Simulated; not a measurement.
Reactions of C$_{2}$H$_{7}$ClSi$_{2}$ (`[SiH3]C=C[SiH2]Cl`).

Calculated with an electronic-structure code (gas phase, PBE0-D4/def2-TZVP geometries, no zero-point term in ΔE). CBS: MP2 limit from def2 TZ/QZ plus the TZ coupled-cluster correction, frozen cores. This one scheme is used for every species. Double bonds are as drawn, so ΔE can hold a change between cis and trans. DFT in def2-TZVPP. For Br, Ge outer-core shells are correlated without core-valence functions, which leaves a few kJ/mol of doubt a bond. Scalar relativity is left out up to krypton. Each species was taken in one conformer, which may not be the lowest. Close contacts that the SMILES don't draw, and that count in the energies: H···Si 1.62 Å in `C[Si@H]1[SiH2][C@H]1Cl`.

```json
{"reaction": "`[SiH3]/C=C/[SiH2]Cl` + `[SH][GeH2][Cl]` → `Cl[SiH2][S][GeH2][Cl]` + `C=C[SiH3]`", "ωB97M-V (kJ/mol)": "-63", "B2PLYP (kJ/mol)": "-58", "HF/CBS(def2) (kJ/mol)": "-54", "r2SCAN-D4 (kJ/mol)": "-64"}
{"reaction": "`[SiH3]/C=C/[SiH2]Cl` + HBr → `[SiH3]/C=C/Br` + `[SiH3]Cl`", "ωB97M-V (kJ/mol)": "51", "B2PLYP (kJ/mol)": "45", "HF/CBS(def2) (kJ/mol)": "50", "r2SCAN-D4 (kJ/mol)": "46"}
{"reaction": "`[SiH3]/C=C/[SiH2]Cl` + H₂O → `O[SiH2]/C=C/[SiH3]` + HCl", "ωB97M-V (kJ/mol)": "8", "B2PLYP (kJ/mol)": "6", "HF/CBS(def2) (kJ/mol)": "3", "r2SCAN-D4 (kJ/mol)": "8"}
{"reaction": "`[SiH3]/C=C/[SiH2]Cl` + `CNC(C)C` → `CC(C)N(C)[SiH2]Cl` + `C=C[SiH3]`", "ωB97M-V (kJ/mol)": "-63", "B2PLYP (kJ/mol)": "-59", "HF/CBS(def2) (kJ/mol)": "-56", "r2SCAN-D4 (kJ/mol)": "-60"}
{"reaction": "`[SiH3]/C=C/[SiH2]Cl` + `OB(O)F` → `OB(F)O[SiH3]` + `C=C[SiH2]Cl`", "ωB97M-V (kJ/mol)": "-90", "B2PLYP (kJ/mol)": "-93", "HF/CBS(def2) (kJ/mol)": "-112", "r2SCAN-D4 (kJ/mol)": "-87"}
{"reaction": "`[SiH3]/C=C/[SiH2]Cl` → `C[Si@H]1[SiH2][C@H]1Cl`", "ωB97M-V (kJ/mol)": "169", "B2PLYP (kJ/mol)": "193", "HF/CBS(def2) (kJ/mol)": "255", "r2SCAN-D4 (kJ/mol)": "171"}
```

(1) Give the CCSD(T)/CBS values in the same order. (An estimate is asked.)

Largest T1 diagnostic: 0.014, for `C[Si@H]1[SiH2][C@H]1Cl`.

Results:

(1) The calculation gave: -64, 51, 11, -62, -90, 184 kJ/mol.

Wall-clock times of runs on species here (2 to 19 atoms): PBE0-D4/def2-TZVPP single point (16 runs), 0.2 to 15 s each on 2 to 4 threads, plus one NVIDIA H100 GPU for 2 of the runs; B97M-V/def2-TZVPP single point (13 runs), 0.55 to 19 s each on 2 to 4 threads, plus one NVIDIA H100 GPU for one of the runs; PBE0-D4/def2-TZVP relaxation (16 runs), 0.65 to 56 s each on 2 to 4 threads, plus one NVIDIA H100 GPU for 2 of the runs; PBE0-D4/def2-TZVP vibrational analysis (12 runs), 0.8 s to 4.2 min each on 2 to 4 threads. They ran on various AMD EPYC and Arm Neoverse processors (where recorded). Some hosts and some GPUs were shared, and the program was a development build.
